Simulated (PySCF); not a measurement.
Isomers of C7H7NS.

All values: PBE0/def2-SVPD (PySCF) at GFN2-xTB geometries, gas phase, one conformer each. Core orbitals are frozen in the response; Δα² is half the sum of the squared differences of the principal polarisabilities.

Task: Rank by dipole moment, highest first.
A. `[CH3:1][C:2](=[S:3])[c:4]1[cH:5][cH:6][cH:7][n:8][cH:9]1` with C1–C2–C4–C5 -164°
B. `[CH2:1]=[N:2][c:3]1[cH:4][cH:5][cH:6][c:7]([SH:8])[cH:9]1` with C1–N2–C3–C4 48°, C6–C7–S8–H 178°
C. `[N:1]#[C:2][CH2:3][CH2:4][C:5]#[C:6][CH2:7][CH:8]=[S:9]` with C2–C3–C4–C5 180°, C6–C7–C8–S9 -132°
D. `[CH2:1]=[N:2][c:3]1[cH:4][cH:5][cH:6][cH:7][c:8]1[SH:9]` with C1–N2–C3–C4 -33°, C7–C8–S9–H -173°

Result: C (3.03 D), D (2.62 D), B (2.03 D), A (1.24 D).

Task: Rank by HOMO energy, highest first.
A. `[CH2:1]=[N:2][c:3]1[cH:4][cH:5][cH:6][c:7]([SH:8])[cH:9]1` with C1–N2–C3–C4 48°, C6–C7–S8–H 178°
B. `[N:1]#[C:2][CH2:3][CH2:4][C:5]#[C:6][CH2:7][CH:8]=[S:9]` with C2–C3–C4–C5 180°, C6–C7–C8–S9 -132°
C. `[CH2:1]=[N:2][c:3]1[cH:4][cH:5][cH:6][cH:7][c:8]1[SH:9]` with C1–N2–C3–C4 -33°, C7–C8–S9–H -173°
D. `[CH3:1][C:2](=[S:3])[c:4]1[cH:5][cH:6][cH:7][n:8][cH:9]1` with C1–C2–C4–C5 -164°

Result: C (-6.19 eV), A (-6.41 eV), D (-6.54 eV), B (-6.87 eV).

All values together:

| SMILES | μ (D) | HOMO (eV) | LUMO (eV) | α (Å³) | Δα (Å³) |
| --- | --- | --- | --- | --- | --- |
| C=Nc1cccc(S)c1 | 2.03 | -6.41 | -1.33 | 16.93 | 12.02 |
| CC(=S)c1cccnc1 | 1.24 | -6.54 | -2.82 | 16.70 | 12.09 |
| N#CCCC#CCC=S | 3.03 | -6.87 | -2.61 | 16.23 | 11.58 |
| C=Nc1ccccc1S | 2.62 | -6.19 | -1.65 | 16.95 | 10.92 |

Conformers: `[CH2:1]=[N:2][c:3]1[cH:4][cH:5][cH:6][c:7]([SH:8])[cH:9]1` with C1–N2–C3–C4 48°, C6–C7–S8–H 178°; `[CH3:1][C:2](=[S:3])[c:4]1[cH:5][cH:6][cH:7][n:8][cH:9]1` with C1–C2–C4–C5 -164°; `[N:1]#[C:2][CH2:3][CH2:4][C:5]#[C:6][CH2:7][CH:8]=[S:9]` with C2–C3–C4–C5 180°, C6–C7–C8–S9 -132°; `[CH2:1]=[N:2][c:3]1[cH:4][cH:5][cH:6][cH:7][c:8]1[SH:9]` with C1–N2–C3–C4 -33°, C7–C8–S9–H -173°.

Cost: 4 timed runs behind this (TDDFT PBE0/def2-SVPD; inputs of 16 atoms) took 39 s to 1.9 min of wall time each, on one thread of AMD EPYC 7R13 or Arm Neoverse N1 (where recorded). Some hosts were shared with other jobs.
